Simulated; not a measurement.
# Molecular dynamics of ClF$_{2}$H$_{2}$NSi

The input (input.yaml):

```yaml
crystal:
  periodic: [false, false, false]
  atoms:
    - { symbol: Si, position_ang: [0.002067, -0.00272, 0.077722] }
    - { symbol: "N", position_ang: [0.025054, -0.00321, 1.783332] }
    - { symbol: H, position_ang: [-0.820472, -0.04822, 2.350379] }
    - { symbol: H, position_ang: [0.902788, 0.045027, 2.298653] }
    - { symbol: Cl, position_ang: [2.019253, 0.082996, -0.581715] }
    - { symbol: F, position_ang: [-0.862219, 1.263654, -0.590454] }
    - { symbol: F, position_ang: [-0.755672, -1.337527, -0.586218] }
basis:
  gaussian: { orbitals: "6-31G" }
hamiltonian:
  xc: lda
md:
  timestep: 0.5
  n_steps: 100
  ensemble: nvt_langevin
  temperature: 1000.0
  initial_velocities: maxwell_boltzmann
  seed: 897227
  friction: 0.5
```

Command:

```bash
$ dft run input.yaml --threads 1 --pin off --max-ram 2048MiB --backend cpu --events-out ev --progress --plain --runs-dir out
```

It starts from a relaxed structure.

Output, in part (one step line in 4, the closing report, with atoms numbered from 0):

```
md step     0: t =     0.00 fs  T =   857.1 K  F+E_penalty+E_count = -27238.28851158 eV  E_kin = 0.775560 eV  (24 SCF iters)
md step     4: t =     2.00 fs  T =  1267.9 K  F+E_penalty+E_count = -27238.15244419 eV  E_kin = 1.147180 eV  (23 SCF iters)
md step     8: t =     4.00 fs  T =   693.6 K  F+E_penalty+E_count = -27238.15060271 eV  E_kin = 0.627578 eV  (25 SCF iters)
md step    12: t =     6.00 fs  T =  1043.6 K  F+E_penalty+E_count = -27238.15455464 eV  E_kin = 0.944229 eV  (25 SCF iters)
md step    16: t =     8.00 fs  T =  1012.6 K  F+E_penalty+E_count = -27238.11187773 eV  E_kin = 0.916213 eV  (24 SCF iters)
md step    20: t =    10.00 fs  T =   587.6 K  F+E_penalty+E_count = -27237.95569847 eV  E_kin = 0.531677 eV  (25 SCF iters)
md step    24: t =    12.00 fs  T =   678.7 K  F+E_penalty+E_count = -27237.92865435 eV  E_kin = 0.614115 eV  (25 SCF iters)
md step    28: t =    14.00 fs  T =   824.8 K  F+E_penalty+E_count = -27238.06738807 eV  E_kin = 0.746253 eV  (24 SCF iters)
md step    32: t =    16.00 fs  T =  1290.3 K  F+E_penalty+E_count = -27237.95282847 eV  E_kin = 1.167526 eV  (25 SCF iters)
md step    36: t =    18.00 fs  T =  1102.6 K  F+E_penalty+E_count = -27238.06373069 eV  E_kin = 0.997627 eV  (25 SCF iters)
md step    40: t =    20.00 fs  T =   824.0 K  F+E_penalty+E_count = -27238.11501889 eV  E_kin = 0.745593 eV  (25 SCF iters)
md step    44: t =    22.00 fs  T =  1562.4 K  F+E_penalty+E_count = -27238.06722761 eV  E_kin = 1.413665 eV  (25 SCF iters)
md step    48: t =    24.00 fs  T =   889.7 K  F+E_penalty+E_count = -27238.06685736 eV  E_kin = 0.805054 eV  (25 SCF iters)
md step    52: t =    26.00 fs  T =   881.6 K  F+E_penalty+E_count = -27237.96172734 eV  E_kin = 0.797666 eV  (25 SCF iters)
md step    56: t =    28.00 fs  T =   979.9 K  F+E_penalty+E_count = -27237.85446613 eV  E_kin = 0.886624 eV  (25 SCF iters)
md step    60: t =    30.00 fs  T =  1262.5 K  F+E_penalty+E_count = -27237.99628372 eV  E_kin = 1.142310 eV  (25 SCF iters)
md step    64: t =    32.00 fs  T =  1324.7 K  F+E_penalty+E_count = -27237.83512546 eV  E_kin = 1.198598 eV  (24 SCF iters)
md step    68: t =    34.00 fs  T =  1013.9 K  F+E_penalty+E_count = -27238.02562385 eV  E_kin = 0.917382 eV  (24 SCF iters)
md step    72: t =    36.00 fs  T =  1094.0 K  F+E_penalty+E_count = -27237.48452031 eV  E_kin = 0.989873 eV  (25 SCF iters)
md step    76: t =    38.00 fs  T =  1219.1 K  F+E_penalty+E_count = -27237.88363620 eV  E_kin = 1.103107 eV  (25 SCF iters)
md step    80: t =    40.00 fs  T =   764.3 K  F+E_penalty+E_count = -27237.73303190 eV  E_kin = 0.691550 eV  (25 SCF iters)
md step    84: t =    42.00 fs  T =  1352.2 K  F+E_penalty+E_count = -27237.94175098 eV  E_kin = 1.223518 eV  (25 SCF iters)
md step    88: t =    44.00 fs  T =  1109.1 K  F+E_penalty+E_count = -27237.59016660 eV  E_kin = 1.003537 eV  (25 SCF iters)
md step    92: t =    46.00 fs  T =   998.0 K  F+E_penalty+E_count = -27237.59923278 eV  E_kin = 0.902966 eV  (25 SCF iters)
md step    96: t =    48.00 fs  T =   998.0 K  F+E_penalty+E_count = -27237.89089834 eV  E_kin = 0.902972 eV  (25 SCF iters)
md step   100: t =    50.00 fs  T =   720.7 K  F+E_penalty+E_count = -27237.80807990 eV  E_kin = 0.652139 eV  (25 SCF iters)
Total energy: -27237.80811183 eV, -1000.9709856602 hartree
Atom 0 at     0.004598    -0.025147     0.006386 Å, force    -2.271564     0.940207     0.298461 eV/Å
Atom 1 at     0.055550    -0.101858     1.784707 Å, force     1.925492     1.675339    -1.171203 eV/Å
Atom 2 at    -0.672142    -0.450672     2.392121 Å, force    -0.342218    -0.137101     0.136135 eV/Å
Atom 3 at     0.828786     0.507120     2.247040 Å, force    -1.663729    -1.484887    -0.865578 eV/Å
Atom 4 at     2.042130     0.190694    -0.560468 Å, force    -0.106138     0.049811    -0.153389 eV/Å
Atom 5 at    -0.988542     1.319397    -0.675401 Å, force     1.664137    -1.989454     1.027543 eV/Å
Atom 6 at    -0.798954    -1.354559    -0.735008 Å, force     0.794018     0.946085     0.728031 eV/Å
Dipole moment:     0.087770     0.013131     0.803150 e Å
```

All steps were run. A run of 0.05 ps of so small a system gives no equilibrium averages. The friction is so strong that the motion is overdamped, so the time scale means little. Limits of this set-up: no polarisation functions.

The same pairs are bonded in the first frame and the last. Pairs count as bonded within 1.25 times the sum of covalent radii (0.12 Å more for H–H).

Last frame:

```xyz
7
Properties=species:S:1:pos:R:3
Si 0.005 -0.025 0.006
N 0.056 -0.102 1.785
H -0.672 -0.451 2.392
H 0.829 0.507 2.247
Cl 2.042 0.191 -0.560
F -0.989 1.319 -0.675
F -0.799 -1.355 -0.735
```

Time of the run: 97 s on 1 thread of Intel(R) Xeon(R) 6975P-C (Granite Rapids), on a shared host, peak memory 0.11 GiB.
